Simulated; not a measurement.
Reactions of `ClBB[SeH]`.

Gas-phase electronic energies from the program, PBE0-D4/def2-TZVP geometries. CCSD(T)/CBS is the MP2 limit (def2-TZVPP, def2-QZVPP) plus CCSD(T) − MP2 in def2-TZVPP, frozen cores. This one scheme is used for every species, atoms too. Functionals use def2-TZVPP. Open shells (•) are unrestricted, without spin–orbit coupling. Spin–orbit coupling would lower the free atoms: a little for B, Cl; clearly for Se. Elements past krypton have def2 core potentials. For Se, Sn outer-core shells are correlated without core-valence functions, so the limit isn't a true one: a few kJ/mol of doubt a bond, and 10 to 20 or more in all where bonds break to atoms. Scalar relativity is left out up to krypton. One conformer a species, not always the lowest. Close contacts that the SMILES don't draw, and that count in the energies: Se···Al 2.70 Å in `[AlH2][CH2][SiH2][SeH]`; Cl···B 2.08 Å in `BC(C)(F)Cl`; B···O 1.69 Å in `OCBBCl`.

| reaction | CCSD/CBS(def2) (kcal/mol) | PBE0-D4 (kcal/mol) | r2SCAN-D4 (kcal/mol) | B2PLYP (kcal/mol) |
| --- | --- | --- | --- | --- |
| `ClBB[SeH]` + `[F][SnH]([Cl])[Cl]` → `[Cl][SnH]([Cl])[SeH]` + `FBBCl` | -15.5 | -14.9 | -13.0 | -15.1 |
| `ClBB[SeH]` + `BBC=C` → `BBB[SeH]` + `C=CBCl` | -6.8 | -8.1 | -9.1 | -7.4 |
| `ClBB[SeH]` + `[AlH2][CH2][SiH3]` → `[AlH2][CH2][SiH2][SeH]` + `BBCl` | -1.5 | -2.6 | -2.0 | 0.6 |
| `ClBB[SeH]` + `N[SiH3]` → `[SiH3]NB[SeH]` + `BCl` | -29.2 | -27.7 | -28.1 | -29.8 |
| `ClBB[SeH]` + `BC(B)(C)F` → `BBB[SeH]` + `BC(C)(F)Cl` | 27.5 | 25.8 | 23.6 | 25.8 |
| `ClBB[SeH]` → 2 B• + Cl• + 3 H• + Se• | 529.0 | 546.8 | 549.9 | 535.2 |
| `ClBB[SeH]` + H–F → `FB[SeH]` + `BCl` | -31.2 | -29.9 | -32.4 | -34.0 |
| `ClBB[SeH]` + H₂ → `B[SeH]` + `BCl` | -7.7 | -5.2 | -4.9 | -8.1 |
| `ClBB[SeH]` + `[Cl][SnH3]` → `BBCl` + `[Cl][SnH2][SeH]` | 1.8 | 4.1 | 4.1 | 3.3 |
| `ClBB[SeH]` + `CC(O)CO` → `CC(O)[SeH]` + `OCBBCl` | 33.0 | 30.7 | 30.5 | 31.7 |

(1) Give the CCSD(T)/CBS values in the same order. (An estimate is asked.)

Largest T1 diagnostic: 0.014, for `BBB[SeH]`.

Answers

(1) The calculation gave: -14.6, -6.9, -1.5, -29.1, 27.3, 538.0, -30.6, -6.6, 2.6, 31.9 kcal/mol.

Wall times of runs on species here (2 to 13 atoms): PBE0-D4/def2-TZVPP single point (24 runs), 0.05 to 3.9 s each; r2SCAN-D4/def2-TZVPP single point (24 runs), 0.2 to 6.5 s each; CCSD(T)/def2-QZVPP single point (5 runs), 0.15 s to 3.2 min each; PBE0-D4/def2-TZVP relaxation (24 runs), 0.15 to 55 s each; CCSD(T)/def2-TZVPP single point (24 runs), 0.1 s to 3.8 min each; PBE0-D4/def2-TZVP vibrational analysis (20 runs), 0.15 s to 3.2 min each. They ran on 2 to 4 threads of various AMD EPYC, Arm Neoverse and Intel Xeon processors (where recorded). Some hosts were shared with other jobs. The program was a development build.
